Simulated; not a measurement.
Basis sets compared for cis-NiCl2(CO)2 (NiC₂Cl₂O₂). The state is a singlet with charge 0. Geometry PBE0-D4/def2-SVP. The program on 4 threads of Arm Neoverse V2 on a shared host; times are rough, and most runs start from earlier orbitals.

```csv
atom,x (Å),y (Å),z (Å)
C1,0.0424,-0.3593,1.5206
C2,1.1571,0.5504,-0.8953
Cl3,-0.9698,0.2722,-2.2524
Cl4,-2.2691,-0.7880,0.5640
Ni5,-0.3799,-0.0605,-0.1981
O6,0.2988,-0.5507,2.6047
O7,2.1204,0.9360,-1.3435
```

The restricted singlet is unstable towards broken spin symmetry in Hartree–Fock (as tested in another run); at PBE-D4/def2-SVP, PBE-D4/def2-TZVP, PBE0-D4/def2-SVP, PBE0-D4/def2-TZVP this wasn't settled. No other spin state of charge 0 was run. Another isomer (singlet) lies 0.22 eV lower at PBE0-D4/def2-TZVP; other spin states weren't run for this one.

Binding counts from free atoms (C triplet, Cl doublet, Ni triplet, O triplet) in the same basis, without a counterpoise term.

```json
{"level": "PBE-D4/def2-SVP", "functions": "123", "energy (Eh)": "-2653.9957", "HOMO (eV)": "-6.58", "LUMO (eV)": "-4.38", "binding per atom (eV)": "4.98", "wall time": "1.2 s"}
{"level": "PBE0-D4/def2-SVP", "functions": "123", "energy (Eh)": "-2654.0200", "HOMO (eV)": "-8.01", "LUMO (eV)": "-3.12", "binding per atom (eV)": "4.52", "wall time": "2 s"}
```

Q: Estimate the rows for PBE-D4/def2-TZVP (with forces), PBE0-D4/def2-TZVP.

A: 
| level | functions | energy (Eh) | HOMO (eV) | LUMO (eV) | binding per atom (eV) | wall time |
| --- | --- | --- | --- | --- | --- | --- |
| PBE-D4/def2-TZVP (with forces) | 243 | -2654.8069 | -6.89 | -4.67 | 4.82 | 3.5 s |
| PBE0-D4/def2-TZVP | 243 | -2654.8213 | -8.26 | -3.37 | 4.43 | 6.5 s |
